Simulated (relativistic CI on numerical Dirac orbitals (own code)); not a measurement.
**One change at a time: Ts XLII**

Base calculation: Dirac-Coulomb-Breit CI, separate exchange-only KLI orbitals for each configuration, model QED (radiative potential, 1s self-energy scaled to tabulated hydrogen-like ionisation energies up to Z = 110 and extrapolated), unscaled Slater integrals.

CI space (outside the closed core [Kr] 4d10 4f14): 5s²5p⁶5d⁸, 5s²5p⁶5d⁷5f, 5s²5p⁵5d⁹, 5s²5p⁶5d⁷5g, 5s²5p⁶5d⁷6s, 5s²5p⁵5d⁸5f, 5s5p⁶5d⁹, 5s²5p⁶5d⁶5f6s, 5s²5p⁶5d⁷6p, 5s²5p⁵5d⁸5g, 5s5p⁶5d⁸5f, 5s²5p⁶5d⁶6s6p, 5s²5p⁶5d⁷6d, 5s²5p⁵5d⁸6s, 5s²5p⁶5d⁶5g6p, 5s²5p⁶5d⁶6s², 5s²5p⁶5d⁵5f6s², 5s²5p⁶5d⁵5g6s², 5s²5p⁵5d⁶5f6s², 5p⁶5d¹⁰, 5p⁵5d¹⁰5f, 5p⁶5d⁹6s, 5p⁵5d¹⁰6s, 5p⁵5d⁹5f6s. Double excitations out of closed p, d and f shells are left out; levels of such configurations are missing from the list, as are those of other unlisted configurations, and high levels can miss mixing partners. These lack a partner that the ground configuration has and come out too high: 5s²5p⁵5d⁸5g.

The lowest level and the first level of each name with at least 55 % of one term (blank where a level has no safe partner in the second run):

| Level | Base (cm⁻¹) | Shift (cm⁻¹) |
| --- | --- | --- |
| 5s²5p⁶5d⁸ ³F4 | 0 | 0 |
| 5s²5p⁶5d⁸ ³F3 | 395065 | -2 |
| 5s²5p⁶5d⁸ ³P1 | 432947 | 0 |
| 5s²5p⁶5d⁸ ¹G4 | 436876 | 0 |
| 5s²5p⁶5d⁸ ³F2 | 812301 | -3 |
| 5s²5p⁶5d⁷5f ³D°1 | 1841979 | +1375 |
| 5s²5p⁶5d⁷5f ³P°0 | 1874665 | +1394 |
| 5s²5p⁵5d⁹ ³F°4 | 1899206 | +859 |
| 5s²5p⁶5d⁷5f ⁵D°0 | 2211354 | +1366 |

At this charge energies of transitions that change n are usually good to better than 1 %, and those within a shell (Δn = 0) to a few per cent.

**Question.** One thing was changed in a second run, which moved the levels as shown. Which?
A. configuration mixing switched off
B. QED terms removed
C. Breit term removed
D. P86 correlation estimate

**Answer.** D. P86 correlation estimate. A correlation estimate moves all levels of a configuration together before mixing; mixed levels move by a weighted share.

LS names give the leading component of a level, which can be under half, so a name can repeat, a term be missing and a line seem to break the LS rules.

Two timed runs behind this took 20 s of wall time each, on one thread of Arm Neoverse N1. The hosts were shared with other jobs, which can slow a run.
